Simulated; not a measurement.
Question: These are the eigenvalues of the occupied orbitals of an atom or ion with whole-number occupations (hartree). Calculated with a radial shooting solver on a logarithmic mesh with Libxc functionals: Dirac Kohn-Sham, LDA (Slater exchange, Perdew-Zunger correlation), spin-unpolarised, spherical densities, finite nucleus; Fermi nuclear charge, rms radius of each element as measured or else 0.836 A^(1/3) + 0.57 fm.

orbital  eigenvalue
1s1/2     -5355.025
2s1/2     -1039.273
2p1/2     -1007.489
2p3/2     -781.4232
3s1/2     -271.4268
3p1/2     -256.4428
3p3/2     -203.1034
3d3/2     -179.4001
3d5/2     -169.2245
4s1/2     -74.21880
4p1/2     -67.18876
4p3/2     -52.63175
4d3/2     -41.50157
4d5/2     -38.93147
4f5/2     -24.25215
4f7/2     -23.53350
5s1/2     -18.74466
5p1/2     -15.80329
5p3/2     -11.96130
5d3/2      -7.63869
5d5/2      -7.06719
6s1/2      -4.18523
6p1/2      -3.25096
6p3/2      -2.55881
5f5/2      -2.25360
5f7/2      -2.16157
7s1/2      -1.37058

Which element is it, and in what charge state? The configuration may be excited. Open shells, if any, fill j = l - 1/2 first.

Answer: Z = 101, mendelevium, charge +4: Md4+ in [Rn] 5f10 7s1. The list shows which subshells hold electrons but not how many an open one holds; the 1s level, -5355 hartree, gives Z - s = 103.5 by -(Z - s)^2/2, which with screening and relativity narrows Z to a few neighbours, and the depths of the outer levels then fix element, charge and occupations together.

Time and hardware: the run behind this needed 0.19 s on one thread of Arm Neoverse V2. The host was shared with other jobs.
